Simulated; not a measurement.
Reactions of CH4BFO (`CB(O)F`).

Calculated with an electronic-structure code (gas phase, PBE0-D4/def2-TZVP geometries, no zero-point term in ΔE). CBS: MP2 limit from def2 TZ/QZ plus the TZ coupled-cluster correction, frozen cores. This one scheme is used for every species. DFT in def2-TZVPP. B3LYP here is the variant with VWN-RPA as its local correlation; programs differ in this. def2 core potentials past Kr. For I outer-core shells are correlated without core-valence functions, which leaves a few kJ/mol of doubt a bond. Each species was taken in one conformer, which may not be the lowest.

```
                                                 reaction  B3LYP-D4 (eV)  CCSD/CBS(def2) (eV)
                              `CB(O)F` + H₂ → `CBF` + H₂O           1.35                 1.27
`CB(O)F` + `[SiH3]C[SiH2]I` → `CB(O)[SiH2]I` + `FC[SiH3]`           2.97                 3.12
                `CB(O)F` + silanol → `O[SiH2]B(O)F` + CH₄           0.30                 0.36
                      `CB(O)F` + `BCl` → `CB(F)BCl` + H₂O           1.81                 1.78
                       `CB(O)F` + CH₃OH → `COB(C)O` + H–F           0.21                 0.17
                    `CB(O)F` + `NCF` → `CB(F)C(N)F` + H₂O           1.69                 1.66
       `CB(O)F` + `[NH2][AlH2]` → `OB(F)[NH][AlH2]` + CH₄          -0.98                -0.96
```

Task: Give the CCSD(T)/CBS values in the same order. (An estimate is asked.)

Result: Computed: 1.30, 3.10, 0.34, 1.77, 0.15, 1.65, -0.95 eV.

Largest T1 diagnostic: 0.013, for `O[SiH2]B(O)F`.

Wall times of runs on species here (2 to 12 atoms): PBE0-D4/def2-TZVPP single point (19 runs), 0.05 to 4.8 s each; B3LYP-D4/def2-TZVPP single point (19 runs), 0.1 to 7.5 s each; CCSD(T)/def2-TZVPP single point (19 runs), 0.1 s to 4.3 min each; PBE0-D4/def2-TZVP vibrational analysis (16 runs), 0.15 s to 3.1 min each. They ran on 2 to 4 threads of various AMD EPYC, Arm Neoverse and Intel Xeon processors (where recorded). Some hosts were shared, so the times are rough. The program was a development build.
